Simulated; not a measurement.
Consider the hydrogenolysis of a Ge–Cl bond: `[CH3][Ge]([SH])([Cl])[Cl]` + H₂ → `[CH3][GeH]([SH])[Cl]` + HCl.

Program: an electronic-structure code. Geometries: PBE0-D4/def2-TZVP. ΔE: electronic, gas phase. CBS: MP2 limit from def2 TZ/QZ plus the TZ coupled-cluster correction, frozen cores. This one scheme is used for every species. DFT in def2-TZVPP. B3LYP here is the variant with VWN-RPA as its local correlation; programs differ in this. For Ge outer-core shells are correlated without core-valence functions, which leaves a few kJ/mol of doubt a bond. Scalar relativity is left out up to krypton. One conformer a species, not always the lowest.

`[CH3][Ge]([SH])([Cl])[Cl]`:

Z-matrix (Å, degrees):
```
C
Ge 1 1.932
H 1 1.090 2 109.0
H 1 1.090 2 109.1 3 120.1
H 1 1.090 2 109.3 3 -119.7
S 2 2.205 1 115.9 3 -178.2
Cl 2 2.143 1 110.0 3 -59.8
Cl 2 2.151 1 108.3 3 57.9
H 6 1.345 2 92.7 1 -64.7
```

H₂:

```xyz
2

H     0.313   -0.069   -0.190
H    -0.313    0.069    0.190
```

`[CH3][GeH]([SH])[Cl]`:

Cartesian coordinates in Å:
```
C -1.153 -0.086 0.458
Ge 0.475 -0.396 -0.546
S 2.279 0.241 0.564
Cl 0.295 0.741 -2.379
H -1.121 -0.646 1.393
H -2.012 -0.405 -0.132
H -1.248 0.978 0.677
H 0.728 -1.853 -0.954
H 1.756 1.426 0.918
```

HCl:

Cartesian coordinates in Å:
```
Cl -0.003 0.568 -0.294
H 0.003 -0.568 0.294
```

```tsv
level	ΔE (kcal/mol)	difference from CCSD(T)/CBS
revPBE-D4	15.7	2.0
PBE0-D4	13.9	0.2
CAM-B3LYP-D4	13.1	-0.6
ωB97M-V	14.1	0.4
B3LYP	12.0	-1.7
LC-ωPBE	11.5	-2.2
MP2/def2-SVP	13.5	-0.2
CCSD(T)/def2-TZVPP	13.3	-0.4
HF/CBS(def2)	10.7	-3.0
CCSD/CBS(def2)	12.6	-1.1
CCSD(T)/CBS	13.7	0
```

Q: What do rigid-rotor, harmonic-oscillator terms from PBE0-D4/def2-TZVP frequencies (298.15 K, 1 bar) make of the CCSD(T)/CBS value? (An estimate is asked.)

A: Computed: ΔZPE = +2.1 kcal/mol, ΔH = +14.9 kcal/mol, ΔS = 22 J/(mol·K), ΔG = +13.4 kcal/mol.

Largest T1 diagnostic among the species: 0.010.

From r2SCAN to r2SCAN0 (25 % exact exchange), in def2-TZVPP and without D4, ΔE moves by −0.8 kcal/mol. The D4 term adds +2.6 kcal/mol with B3LYP and +1.4 kcal/mol with PBE0; it sums over pairs of atoms, weighted by their polarisabilities, and B3LYP, whose exchange is more repulsive, gets the larger term. In def2-TZVPP, CCSD(T) changes the Hartree–Fock value by +2.4 kcal/mol (the triples alone add +1.1 kcal/mol) and MP2 changes it by +4.8 kcal/mol.

CCSD(T)/CBS has its own doubt, a few kJ/mol and more with outer-core shells, so smaller differences from it don't rank the levels.

Wall times of runs on species here (2 to 9 atoms): revPBE-D4/def2-TZVPP single point (4 runs), 0.1 to 3 s each on 2 to 4 threads; PBE0-D4/def2-TZVPP single point (4 runs), 0.05 to 4.9 s each on 2 to 4 threads; CAM-B3LYP-D4/def2-TZVPP single point (4 runs), 0.1 to 6 s each on 2 to 4 threads; B97M-V/def2-TZVPP single point (4 runs), 0.15 to 11 s each on 2 to 4 threads; LC-wPBE/def2-TZVPP single point, 4.2 s on 2 threads; PBE0-D4/def2-TZVP vibrational analysis (4 runs), 0.15 s to 1.7 min each on 2 to 4 threads, plus one NVIDIA H100 GPU for one of the runs. They ran on AMD EPYC 7R13 or Intel Xeon 6975P-C (where recorded). Some hosts and some GPUs were shared, and the program was a development build.
